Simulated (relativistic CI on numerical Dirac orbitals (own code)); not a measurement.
## Line list: Electric-dipole lines, Fm46+

Method of calculation: Dirac-Coulomb-Breit CI, KLI orbitals optimised for each configuration, a model potential for QED, unscaled Slater integrals (own radial code, finite nucleus).

Configuration list (outside the closed core [Ar] 3d10 4p6): 4s2.4d10.4f8, 4s2.4d9.4f9, 4s2.4d8.4f10, 4s2.4d10.4f7.5s, 4s2.4d10.4f6.5s2, 4s.4d10.4f9, 4s2.4d10.4f7.6s, 4d10.4f10, 4s2.4d10.4f7.7s, 4s.4d10.4f7.5s2. Levels of other configurations are missing.

| λ vac (Å) | Lower | Upper | A (s⁻¹) | E lower (eV) | E upper (eV) |
| --- | --- | --- | --- | --- | --- |
| 29.525 | 4s2.4d10.4f8 5G_6 [1] | 4s2.4d9.4f9 5G°_6 [394] | 4.55e+10 | 0.000 | 419.933 |
| 29.632 | 4s2.4d10.4f8 3F_4 [2] | 4s2.4d9.4f9 3F°_4 [396] | 7.53e+11 | 1.718 | 420.131 |
| 29.788 | 4s2.4d10.4f8 3F_4 [2] | 4s2.4d9.4f9 3F°_4 [380] | 3.82e+10 | 1.718 | 417.945 |
| 29.836 | 4s2.4d10.4f8 3F_4 [2] | 4s2.4d9.4f9 3G°_5 [375] | 9.79e+11 | 1.718 | 417.266 |
| 29.891 | 4s2.4d10.4f8 5G_6 [1] | 4s2.4d9.4f9 3G°_5 [362] | 3.46e+10 | 0.000 | 414.782 |
| 29.899 | 4s2.4d10.4f8 5G_6 [1] | 4s2.4d9.4f9 5H°_7 [360] | 3.40e+10 | 0.000 | 414.683 |
| 29.923 | 4s2.4d10.4f8 3F_4 [2] | 4s2.4d9.4f9 3G°_5 [368] | 3.64e+11 | 1.718 | 416.064 |
| 30.016 | 4s2.4d10.4f8 3F_4 [2] | 4s2.4d9.4f9 3G°_5 [362] | 1.10e+12 | 1.718 | 414.782 |
| 30.029 | 4s2.4d10.4f8 3P_2 [3] | 4s2.4d9.4f9 5F°_3 [395] | 1.34e+11 | 7.215 | 420.099 |
| 30.409 | 4s2.4d10.4f8 5G_6 [1] | 4s2.4d9.4f9 7G°_7 [331] | 7.42e+11 | 0.000 | 407.716 |
| 30.463 | 4s2.4d10.4f8 5G_6 [1] | 4s2.4d9.4f9 5H°_7 [329] | 4.75e+11 | 0.000 | 407.000 |
| 30.530 | 4s2.4d10.4f8 5G_6 [1] | 4s2.4d9.4f9 7H°_7 [324] | 8.81e+10 | 0.000 | 406.100 |
| 30.745 | 4s2.4d10.4f8 7F_6 [6] | 4s2.4d9.4f9 3I°_7 [397] | 3.68e+10 | 17.120 | 420.393 |
| 30.780 | 4s2.4d10.4f8 7F_6 [6] | 4s2.4d9.4f9 5G°_6 [394] | 7.39e+10 | 17.120 | 419.933 |
| 30.814 | 4s2.4d10.4f8 7F_3 [7] | 4s2.4d9.4f9 5F°_3 [395] | 2.79e+11 | 17.738 | 420.099 |
| 30.943 | 4s2.4d10.4f8 7F_6 [6] | 4s2.4d9.4f9 3I°_7 [378] | 3.85e+10 | 17.120 | 417.804 |
| 31.032 | 4s2.4d10.4f8 7F_3 [7] | 4s2.4d9.4f9 5D°_4 [376] | 6.13e+10 | 17.738 | 417.274 |
| 31.059 | 4s2.4d10.4f8 5D_4 [9] | 4s2.4d9.4f9 3F°_4 [396] | 7.92e+10 | 20.942 | 420.131 |
| 31.186 | 4s2.4d10.4f8 7F_6 [6] | 4s2.4d9.4f9 5H°_7 [360] | 1.54e+11 | 17.120 | 414.683 |
| 31.208 | 4s2.4d10.4f8 7F_5 [5] | 4s2.4d9.4f9 5G°_6 [355] | 4.02e+10 | 15.905 | 413.193 |
| 31.254 | 4s2.4d10.4f8 3M_10 [10] | 4s2.4d9.4f9 3N°_11 [387] | 7.07e+11 | 22.127 | 418.820 |
| 31.261 | 4s2.4d10.4f8 3F_4 [2] | 4s2.4d9.4f9 3G°_5 [312] | 1.40e+11 | 1.718 | 398.333 |
| 31.292 | 4s2.4d10.4f8 3K_8 [12] | 4s2.4d9.4f9 3L°_9 [400] | 5.22e+10 | 24.732 | 420.947 |
| 31.333 | 4s2.4d10.4f8 7F_5 [5] | 4s2.4d9.4f9 7F°_6 [346] | 1.97e+11 | 15.905 | 411.598 |
| 31.334 | 4s2.4d10.4f8 5G_6 [1] | 4s2.4d9.4f9 5H°_7 [309] | 5.06e+11 | 0.000 | 395.686 |
| 31.372 | 4s2.4d10.4f8 7F_6 [6] | 4s2.4d9.4f9 3I°_7 [351] | 1.83e+11 | 17.120 | 412.328 |
| 31.379 | 4s2.4d10.4f8 5D_4 [9] | 4s2.4d9.4f9 3G°_5 [368] | 8.25e+10 | 20.942 | 416.064 |
| 31.417 | 4s2.4d10.4f8 7F_6 [6] | 4s2.4d9.4f9 5I°_7 [347] | 1.10e+11 | 17.120 | 411.754 |
| 31.419 | 4s2.4d10.4f8 7F_5 [5] | 4s2.4d9.4f9 5H°_6 [340] | 2.35e+11 | 15.905 | 410.525 |
| 31.456 | 4s2.4d10.4f8 3K_8 [12] | 4s2.4d9.4f9 3L°_9 [388] | 4.08e+11 | 24.732 | 418.884 |
| 31.487 | 4s2.4d10.4f8 3L_9 [14] | 4s2.4d9.4f9 3M°_10 [391] | 2.25e+11 | 25.883 | 419.649 |
| 31.551 | 4s2.4d10.4f8 3I_7 [11] | 4s2.4d9.4f9 3K°_8 [365] | 2.01e+11 | 22.580 | 415.548 |
| 31.614 | 4s2.4d10.4f8 3I_7 [11] | 4s2.4d9.4f9 5I°_8 [361] | 2.01e+11 | 22.580 | 414.763 |
| 31.678 | 4s2.4d10.4f8 3P_2 [3] | 4s2.4d9.4f9 3P°_2 [313] | 7.39e+10 | 7.215 | 398.598 |
| 31.722 | 4s2.4d10.4f8 3L_9 [14] | 4s2.4d9.4f9 3M°_10 [372] | 2.30e+11 | 25.883 | 416.728 |
| 31.724 | 4s2.4d10.4f8 3K_8 [12] | 4s2.4d9.4f9 3K°_8 [365] | 3.73e+10 | 24.732 | 415.548 |
| 31.742 | 4s2.4d10.4f8 7F_6 [6] | 4s2.4d9.4f9 7G°_7 [331] | 6.90e+10 | 17.120 | 407.716 |
| 31.753 | 4s2.4d10.4f8 3I_7 [11] | 4s2.4d9.4f9 3K°_8 [354] | 1.35e+11 | 22.580 | 413.039 |
| 31.801 | 4s2.4d10.4f8 7F_6 [6] | 4s2.4d9.4f9 5H°_7 [329] | 3.78e+10 | 17.120 | 407.000 |
| 31.850 | 4s2.4d10.4f8 3K_8 [12] | 4s2.4d9.4f9 3L°_9 [358] | 1.43e+11 | 24.732 | 414.008 |
| 31.863 | 4s2.4d10.4f8 5G_6 [1] | 4s2.4d9.4f9 5H°_7 [300] | 2.46e+10 | 0.000 | 389.113 |
| 31.923 | 4s2.4d10.4f8 3H_6 [23] | 4s2.4d9.4f9 3I°_7 [397] | 8.28e+10 | 32.013 | 420.393 |
| 31.927 | 4s2.4d10.4f8 3M_10 [10] | 4s2.4d9.4f9 3N°_11 [339] | 1.51e+11 | 22.127 | 410.460 |
| 32.126 | 4s2.4d10.4f8 3K_8 [26] | 4s2.4d9.4f9 3L°_9 [388] | 1.28e+11 | 32.958 | 418.884 |
| 32.127 | 4s2.4d10.4f8 3P_2 [3] | 4s2.4d9.4f9 3D°_3 [306] | 1.13e+11 | 7.215 | 393.134 |

Terms are leading LS components. Brackets give the number of a level in order of energy, since labels repeat. The list gives strong lines, with weight on those to low levels, without lines whose two gauges differ by over a factor of 2.5, among the lowest 400 of 9810 levels, so that lines to higher ones, which can be the strongest, are missing. Levels whose partners in the same complex of configurations lie outside the list can be far off, and so can their lines. Rates are taken at the computed energies, electric ones in the length gauge.

At this charge energies of transitions that change n are usually good to better than 1 %, and those within a shell (Δn = 0) to a few per cent.

LS names give the leading component of a level, which can be under half, so a name can repeat, a term be missing and a line seem to break the LS rules.

The calculation behind this took 25 s of wall time on one thread (processor not recorded).
